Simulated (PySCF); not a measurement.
Choosing a molecule for a target property.

Each SMILES stands for a single optimised conformer of the isolated species, non-relativistic unless stated. Electronic properties by PySCF.

The conformers computed, where there is a choice (atom-mapped SMILES and torsion angles):
- `[CH3:1][C:2]#[C:3][P@@H:4](=[S:5])[C:6]([CH3:7])([CH3:8])[CH3:9]`: C3–P4–C6–C7 -69°
- `[CH3:1][CH2:2][CH2:3][P:4]1[CH2:5][CH:6]([CH2:7][CH3:8])[CH2:9]1`: C1–C2–C3–P4 -178°, C2–C3–P4–C5 87°, C5–C6–C7–C8 69°
- `[CH3:1][CH2:2][C:3]([CH3:4])([CH3:5])[PH:6][CH:7]1[CH2:8][CH2:9]1`: C1–C2–C3–C4 -57°, C2–C3–P6–C7 68°, C3–P6–C7–C8 -100°
- `[CH3:1][CH:2]([CH3:3])[P@@H+:4]([CH3:5])[CH2:6][C:7]#[N:8]`: C1–C2–P4–C5 178°, C2–P4–C6–C7 -179°
- `[CH2:1]=[CH:2][P@@:3](=[CH2:4])([CH2:5][CH3:6])[CH:7]([CH3:8])[CH3:9]`: C1–C2–P3–C4 -21°, C2–P3–C5–C6 53°, C2–P3–C7–C8 -169°

The conformers of `C1C[C@@H]2CC[C@H](C1)C2` and `CN[P+]1(C)CC=CC1` aren't listed.

Question: Wanted: HOMO energy between -6.4 eV and -6 eV (PBE0/pcSseg-1) and HOMO–LUMO gap below 9 eV (PBE0/pcSseg-1), at GFN2-xTB geometries. Which candidate meets both?
A. `C=C[P@@](=C)(CC)C(C)C`
B. `CCCP1CC(CC)C1`
C. `CC(C)[P@@H+](C)CC#N`
D. `CC#C[P@@H](=S)C(C)(C)C`
E. `C1C[C@@H]2CC[C@H](C1)C2`
F. `CN[P+]1(C)CC=CC1`
G. `CCC(PC1CC1)(C)C`

Answer: B. Computed values:
```csv
species,HOMO energy,HOMO–LUMO gap
CC(C)[P@@H+](C)CC#N,-13.76 eV,9.29 eV
CN[P+]1(C)CC=CC1,-11.68 eV,7.93 eV
C1C[C@@H]2CC[C@H](C1)C2,-8.20 eV,9.45 eV
CCC(PC1CC1)(C)C,-6.68 eV,7.59 eV
CC#C[P@@H](=S)C(C)(C)C,-6.46 eV,6.24 eV
CCCP1CC(CC)C1,-6.29 eV,7.10 eV
C=C[P@@](=C)(CC)C(C)C,-5.18 eV,4.66 eV
```

Cost: 7 timed runs behind this (PBE0/pcSseg-1 NMR shielding; inputs of 21 to 26 atoms) needed 33 s to 2.5 min of wall time each (median 68 s), on one thread of various Arm Neoverse processors (where recorded). Some hosts were shared, so the times are rough.
